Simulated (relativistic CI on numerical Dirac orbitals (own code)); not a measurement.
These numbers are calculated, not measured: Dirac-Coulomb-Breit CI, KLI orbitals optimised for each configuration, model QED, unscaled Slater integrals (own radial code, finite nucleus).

The strongest absorption lines from the ground level of an ion, among the configurations computed and to levels below about 328 eV (vacuum wavelength in Å, gf): 38.671 (15), 38.693 (13), 38.725 (3.2), 38.782 (28), 38.800 (8), 38.859 (2.9), 48.053 (3.7), 48.315 (2.8).

**Question.** Which ion is it?
A. Fl XL
B. Og XLIV
C. Og XLVI
D. Og XLII

**Answer.** B. Og XLIV has 75 electrons and the ground level 4f14 5s2 5p6 5d7 4F_9/2; the strongest line goes to 4f14 5s2 5p6 5d6 5f 2H°_11/2. The pattern of lines fixes the number of electrons, and along that sequence the line energies rise steadily with the charge (about as its square where n changes within one kind of shell, about linearly where n is kept but much faster in heavy ions where fine structure, which grows about as Z⁴, sets the gap, and irregularly where shells cross), which fixes Z. Configurations outside the model, such as inner-shell arrays, can give stronger lines. At this charge energies of transitions that change n are usually good to better than 1 %, and those within a shell (Δn = 0) to a few per cent.

LS names give the leading component of a level, which can be under half, so a name can repeat, a term be missing and a line seem to break the LS rules.

Time and hardware: the run behind this took 1.8 s of wall time on one thread (processor not recorded).
